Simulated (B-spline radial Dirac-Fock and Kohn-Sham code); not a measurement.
## X-ray scattering factor of Ge⁴⁺

System: germanium as Ge⁴⁺, [Ar] 3d10, inside a Watson sphere of charge -4 and radius 2 Å (a model of the Madelung potential; inside it an electron's potential energy is raised by 28.8 eV).

Level of theory: Dirac-Fock orbitals of the configuration average with a finite nucleus; a radial atomic solver. f₀ is the Fourier transform of the spherical electron density, S the Waller-Hartree incoherent function, and s = sin θ/λ. The electron scattering factor follows from the Mott-Bethe formula f_e = 0.023934 Å⁻¹·(Z − f₀)/s².

| s (Å⁻¹) | f₀ | S | f_e (Å) |
| --- | --- | --- | --- |
| 0 | 28.000 | 0.000 | – |
| 0.05 | 27.808 | 0.192 | 40.130 |
| 0.1 | 27.247 | 0.743 | 11.376 |
| 0.15 | 26.356 | 1.586 | 6.004 |
| 0.2 | 25.194 | 2.633 | 4.073 |
| 0.25 | 23.831 | 3.795 | 3.128 |
| 0.3 | 22.341 | 5.000 | 2.569 |
| 0.35 | 20.791 | 6.199 | 2.190 |
| 0.4 | 19.240 | 7.361 | 1.909 |
| 0.45 | 17.734 | 8.472 | 1.686 |
| 0.5 | 16.308 | 9.528 | 1.502 |
| 0.6 | 13.775 | 11.472 | 1.212 |
| 0.7 | 11.720 | 13.200 | 0.991 |
| 0.8 | 10.123 | 14.722 | 0.818 |
| 0.9 | 8.917 | 16.045 | 0.682 |
| 1 | 8.017 | 17.186 | 0.574 |
| 1.1 | 7.345 | 18.163 | 0.488 |
| 1.2 | 6.831 | 19.002 | 0.418 |
| 1.4 | 6.079 | 20.364 | 0.317 |
| 1.6 | 5.492 | 21.434 | 0.248 |
| 1.8 | 4.956 | 22.313 | 0.200 |
| 2 | 4.440 | 23.053 | 0.165 |
| 2.5 | 3.279 | 24.441 | 0.110 |
| 3 | 2.423 | 25.335 | 0.079 |
| 3.5 | 1.875 | 25.914 | 0.059 |
| 4 | 1.545 | 26.311 | 0.046 |
| 5 | 1.213 | 26.844 | 0.029 |
| 6 | 1.030 | 27.207 | 0.021 |

f₀ starts at the number of electrons, 28, and has fallen to half at s ≈ 0.59 Å⁻¹. The sum of ⟨r²⟩ over the electrons is 10.47 bohr². For an ion f_e diverges as s goes to zero, because of the net charge.

Values without a named source are computed, but for edge energies of neutral atoms, which are taken from tables.
